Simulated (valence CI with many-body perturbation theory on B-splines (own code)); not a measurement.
# Level structure of Og³⁷⁺

Computed by configuration interaction combined with many-body perturbation theory (CI+MBPT): three valence electrons over a frozen Dirac-Fock core [Xe] 4f14 5d10, radial functions for each j: 7 s, 7 p, 7 d, 7 f, 4 g, 2 h, with the one-electron correlation potential Σ1, the two-electron term Σ2, the three-electron term Σ3, Breit, model QED; selected CI, second order for the rest, scaled by the run's own slope (own B-spline code, finite nucleus).

The last digits are not significant, and no measured levels were compared; by estimate large intervals hold to a few tenths of a per cent, small ones and those within an open d or f shell to about a per cent. Excitations out of the core, of the other parity, are not computed and may begin above about 184 eV (a cautious bound); beyond it only levels of the ground parity were kept, without lifetimes. The start configuration was taken from a lighter ion of the sequence.

Levels 1 to 45 of 147, with energies above the lowest level, (5f5/2^3) J=9/2. "Leading %" is the weight of the configuration and term that name the level; weights of strongly mixed levels are sums over their largest components and can fall short. In the jj column 3d3/2^4 stands for four electrons in 3d with j = 3/2. Lifetimes count E1, E2, E3, M1 and M2 decay at the calculated energies, and are blank where another channel may lead or the interval is too uncertain; long ones can be off by a factor of two.

```csv
No.,Configuration,Term,J,E (cm⁻¹),Leading %,Leading jj,Lifetime,Second component
1,5f3,4I°,9/2,0,58,5f5/2^3 (98 %),,34 % 5f3 2H°
2,5f3,2D°,3/2,30400,44,5f5/2^3 (98 %),,32 % 5f3 4F°
3,5f3,4G°,5/2,51218,41,5f5/2^3 (97 %),213 ms,37 % 5f3 2F°
4,5f3,4I°,11/2,95821,86,5f5/2^2 5f7/2 (99 %),39.0 μs,13 % 5f3 2H°
5,5f3,2G°,9/2,112240,35,5f5/2^2 5f7/2 (98 %),65.3 μs,31 % 5f3 4I°
6,5f3,4F°,5/2,123110,64,5f5/2^2 5f7/2 (99 %),71.5 μs,21 % 5f3 2D°
7,5f3,4S°,3/2,123850,35,5f5/2^2 5f7/2 (99 %),76.9 μs,33 % 5f3 4F°
8,5f3,2K°,13/2,124770,57,5f5/2^2 5f7/2 (96 %),3.08 ms,30 % 5f3 4I°
9,5f3,2G°,7/2,125830,52,5f5/2^2 5f7/2 (99 %),230 μs,26 % 5f3 4G°
10,5f3,4G°,7/2,139300,54,5f5/2^2 5f7/2 (97 %),60.6 μs,22 % 5f3 4F°
11,5f3,2L°,15/2,140030,50,5f5/2^2 5f7/2 (97 %),38.1 ms,40 % 5f3 2K°
12,5f3,4D°,5/2,147450,39,5f5/2^2 5f7/2 (98 %),62.5 μs,31 % 5f3 2D°
13,5f3,4D°,1/2,148250,66,5f5/2^2 5f7/2 (100 %),84.6 μs,34 % 5f3 2P°
14,5f3,4D°,3/2,148360,43,5f5/2^2 5f7/2 (97 %),177 μs,36 % 5f3 2D°
15,5f3,2I°,11/2,151070,44,5f5/2^2 5f7/2 (98 %),1.17 ms,42 % 5f3 2H°
16,5f3,2H°,9/2,162810,38,5f5/2^2 5f7/2 (92 %),1.68 ms,29 % 5f3 2G°
17,5f3,4I°,13/2,204870,70,5f5/2 5f7/2^2 (96 %),24.5 μs,27 % 5f3 2K°
18,5f3,4D°,7/2,208920,42,5f5/2^2 5f7/2 (82 %),203 μs,34 % 5f3 2F°
19,5f3,2H°,9/2,221100,41,5f5/2 5f7/2^2 (99 %),29.4 μs,34 % 5f3 4F°
20,5f3,4I°,15/2,226490,49,5f5/2 5f7/2^2 (92 %),54.3 μs,40 % 5f3 2L°
21,5f3,4F°,7/2,226650,47,5f5/2 5f7/2^2 (96 %),33.5 μs,41 % 5f3 2G°
22,5f3,2H°,11/2,226920,63,5f5/2 5f7/2^2 (97 %),50.3 μs,20 % 5f3 4G°
23,5f3,4S°,3/2,230160,40,5f5/2 5f7/2^2 (98 %),31.5 μs,29 % 5f3 2D°
24,5f3,2D°,5/2,240640,67,5f5/2 5f7/2^2 (98 %),49.4 μs,22 % 5f3 4F°
25,5f3,4G°,9/2,240790,48,5f5/2 5f7/2^2 (96 %),34.3 μs,31 % 5f3 2H°
26,5f2 6s,4H,7/2,245990,82,5f5/2^2 6s (99 %),15.3 μs,17 % 5f2 6s 2G
27,5f3,2P°,1/2,248100,66,5f5/2 5f7/2^2 (100 %),50.9 μs,34 % 5f3 4D°
28,5f3,2I°,11/2,249900,37,5f5/2 5f7/2^2 (98 %),61.5 μs,32 % 5f3 4G°
29,5f3,2I°,13/2,252920,85,5f5/2 5f7/2^2 (99 %),88.3 μs,15 % 5f3 2K°
30,5f3,2D°,3/2,257220,46,5f5/2 5f7/2^2 (98 %),28.0 μs,40 % 5f3 4D°
31,5f2 6s,4H,9/2,257270,41,5f5/2^2 6s (98 %),4.00 μs,36 % 5f2 6s 2H
32,5f3,2L°,17/2,257510,100,5f5/2 5f7/2^2 (100 %),96.5 μs,
33,5f3,2F°,5/2,262770,48,5f5/2 5f7/2^2 (99 %),23.1 μs,29 % 5f3 4D°
34,5f2 6s,4F,3/2,266100,70,5f5/2^2 6s (97 %),783 ns,27 % 5f2 6s 2D
35,5f3,4D°,7/2,270850,36,5f5/2 5f7/2^2 (86 %),45.8 μs,32 % 5f3 2F°
36,5f2 6s,4F,5/2,274160,38,5f5/2^2 6s (98 %),473 ns,30 % 5f2 6s 2D
37,5f3,2G°,9/2,282910,73,5f5/2 5f7/2^2 (94 %),73.0 μs,22 % 5f3 2H°
38,5f3,2F°,7/2,293370,49,5f5/2 5f7/2^2 (94 %),51.3 μs,41 % 5f3 2G°
39,5f2 6s,4P,1/2,321940,57,5f5/2^2 6s (96 %),3.34 μs,28 % 5f2 6s 2S
40,5f3,2K°,15/2,322070,49,5f7/2^3 (95 %),,40 % 5f3 4I°
41,5f3,2F°,5/2,328190,57,5f5/2 5f7/2^2 (80 %),38.6 μs,32 % 5f3 2D°
42,5f3,2G°,9/2,335750,50,5f7/2^3 (96 %),,26 % 5f3 4F°
43,5f3,2H°,11/2,346630,51,5f7/2^3 (97 %),22.9 μs,34 % 5f3 4G°
44,5f3,2D°,3/2,348100,44,5f7/2^3 (99 %),,38 % 5f3 2P°
45,5f2 6s,4H,11/2,352710,84,5f5/2 5f7/2 6s (99 %),2.16 μs,16 % 5f2 6s 2H
```

The ionisation energy to 5f2 3H_4 of the next ion comes out as 1183.4 eV. All 147 levels together are meant to be complete up to 1483400 cm⁻¹.

Cost: the calculation behind this took 1.9 min (wall time) on one thread of Intel Xeon at 2.3 GHz. The host was shared with other jobs, which can slow a run.
